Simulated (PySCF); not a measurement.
## Level dependence for `IB(I)I`, BI$_{3}$

Geometry:
```json
{"atom": "I1", "x (Å)": "-1.747", "y (Å)": "-0.945", "z (Å)": "0.866"}
{"atom": "B2", "x (Å)": "0.059", "y (Å)": "-0.006", "z (Å)": "0.276"}
{"atom": "I3", "x (Å)": "1.920", "y (Å)": "-0.877", "z (Å)": "0.791"}
{"atom": "I4", "x (Å)": "0.005", "y (Å)": "1.807", "z (Å)": "-0.817"}
```

Two-component X2C with spin–orbit coupling, PySCF, PBE0-D3(BJ)/def2-SVP geometry. At PBE0/pcSseg-1 (x2c-TZVPall-2c with free s on I), spin–orbit X2C: σ(I, atom 1), ppm = 4316; σ(B2), ppm = 122.6; Vzz(I, atom 1), au = 7.881.

Q: How do these values move with PBE/pcJ-1 (dyall-v2z on I), spin–orbit X2C; B3LYP/pcJ-1 (dyall-v2z on I), spin–orbit X2C; BHandHLYP/pcJ-1 (dyall-v2z on I), spin–orbit X2C; KT2/pcJ-1 (dyall-v2z on I), spin–orbit X2C; PBE0/pcJ-1 (dyall-v2z on I), spin–orbit X2C?

A: 
| level | σ(I, atom 1), ppm | σ(B2), ppm | Vzz(I, atom 1), au | basis functions |
| --- | --- | --- | --- | --- |
| PBE/pcJ-1 (dyall-v2z on I), spin–orbit X2C | 4119 | 132.5 | 7.642 | 390 |
| B3LYP/pcJ-1 (dyall-v2z on I), spin–orbit X2C | 4264 | 126.6 | 8.017 | 390 |
| BHandHLYP/pcJ-1 (dyall-v2z on I), spin–orbit X2C | 4507 | 127.0 | 8.348 | 390 |
| KT2/pcJ-1 (dyall-v2z on I), spin–orbit X2C | 4179 | 146.5 | 7.463 | 390 |
| PBE0/pcJ-1 (dyall-v2z on I), spin–orbit X2C | 4338 | 130.1 | 7.952 | 390 |

σ(I, atom 1), ppm: from 4119 (PBE/pcJ-1 (dyall-v2z on I), spin–orbit X2C) to 4507 (BHandHLYP/pcJ-1 (dyall-v2z on I), spin–orbit X2C). σ(B2), ppm: from 122.6 (PBE0/pcSseg-1 (x2c-TZVPall-2c with free s on I), spin–orbit X2C) to 146.5 (KT2/pcJ-1 (dyall-v2z on I), spin–orbit X2C). Vzz(I, atom 1), au: from 7.463 (KT2/pcJ-1 (dyall-v2z on I), spin–orbit X2C) to 8.348 (BHandHLYP/pcJ-1 (dyall-v2z on I), spin–orbit X2C).

Timing: 6 timed runs behind this (inputs of 4 atoms) took 1.9 to 12 min of wall time each (median 9.2 min), on one thread of Arm Neoverse V1 or Intel Xeon Platinum 8488C. Of these: KT2/pcJ-1 I:dyall-v2z NMR shielding, 1.9 min; PBE/pcJ-1 I:dyall-v2z NMR shielding, 2.3 min; B3LYP/pcJ-1 I:dyall-v2z NMR shielding, 10 min; PBE0/pcJ-1 I:dyall-v2z NMR shielding, 11 min; BHandHLYP/pcJ-1 I:dyall-v2z NMR shielding, 12 min. Each time covers all that its run computed. The hosts were shared with other jobs, which can slow a run.
